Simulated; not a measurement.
Au2+, 77 electrons, occupied as [Kr] 4d10 4f14 5s1.75 5p6 5d9.25 (fractional occupations, a model configuration).

All-electron calculation, Dirac Kohn-Sham, RPBE, spin-unpolarised, spherical densities, point nucleus; open shells fill j = l - 1/2 first. Program: a radial shooting solver on a logarithmic mesh with Libxc functionals.

Energy parts (eV):
part                       energy
total                  -518284.31
kinetic                 595679.66
electron-nucleus      -1304022.05
Hartree                 199999.95
exchange-correlation     -9941.87

Orbitals (lengths in bohr, moments of r in powers of bohr):
orbital  occ.  eigenvalue (eV)      <r>
1s1/2       2        -80682.15  0.01686
2s1/2       2        -14242.34  0.07044
2p1/2       2        -13655.20  0.05798
2p3/2       4        -11819.40  0.06653
3s1/2       2        -3378.476   0.1832
3p1/2       2        -3115.196   0.1736
3p3/2       4        -2710.063   0.1893
3d3/2       4        -2274.401   0.1648
3d5/2       6        -2187.349   0.1696
4s1/2       2        -751.0413   0.4068
4p1/2       2        -638.8406   0.4094
4p3/2       4        -541.7105   0.4433
4d3/2       4        -358.5131   0.4518
4d5/2       6        -340.4236   0.4630
4f5/2       6        -105.5245   0.4948
4f7/2       8        -101.7097   0.5017
5s1/2    1.75        -130.1937   0.9262
5p1/2       2         -93.7892    1.000
5p3/2       4         -77.1800    1.096
5d3/2       4         -28.5614    1.458
5d5/2    5.25         -26.8335    1.512
6s1/2       0         -22.6689    2.443
6p1/2       0         -15.7558    2.942
6p3/2       0         -14.2242    3.205

The highest occupied level is 5d5/2 at -26.833 eV. The density falls to 0.001 e/bohr^3 at r = 3.51 bohr. Summed over all electrons, <r^2> = 42.36 bohr^2, which gives a Langevin (diamagnetic) susceptibility term of -33.6 x 10^-6 cm^3/mol.

Timing: the calculation behind this took 0.17 s of wall time on one thread (processor not recorded).
